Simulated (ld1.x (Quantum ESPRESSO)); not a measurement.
## Transferability test, TM potential for Yb (Z = 70)

```
Element                 : ytterbium (Yb)
Generator               : ld1.x (Quantum ESPRESSO) 7.5
Type                    : norm-conserving Troullier–Martins (Kleinman–Bylander form)
Functional              : PBEsol
Relativity              : fully relativistic
Frozen core             : [Xe]
Valence charge          : 16
Reference configuration : 4f14 5d0 6s1.5 6p0.5
Partial waves           : 6p (bound): rc 3.10 bohr; 5d (bound, empty): rc 3.45 bohr; 4f (bound): rc 0.75 bohr; 6s (bound): rc 3.20 bohr
Local potential         : the s channel
Core correction         : Bessel-smoothed model core inside 0.35 bohr
```

Open shells are filled in proportion to 2j + 1 (rel_dist='average').

Energies are relative to the spin-unpolarised reference configuration 4f14 5d0 6s1.5 6p0.5; without spin polarisation the order of configurations can differ from experiment. Not all tests gave a result: 4 of 7 tests not solved or not reliable.

| valence configuration | charge | ΔE all-electron (eV) | error AE − PS (meV) |
| --- | --- | --- | --- |
| 4f14 5d0 6s0 6p0 | +2 | 17.239 | -51 |
| 4f13 5d1 6s1 6p0 | +1 | 10.819 | -1883 |
| 4f12 5d0 6s0 6p0 | +4 | 90.100 | -11170 |

These tests converged, but a pseudo level misses the all-electron one widely, so the file describes the atom poorly there or has found another state: 4f13 5d1 6s1 6p0: 4f by 4.4 eV; 4f12 5d0 6s0 6p0: 4f by 12.0 eV (a node warning on the way).

A Bessel basis up to 400 Ry misses an occupied level by 0.09 Ry, so cutoffs and ghosts were not judged.

The calculation behind this took 4.2 s on one thread (processor not recorded).
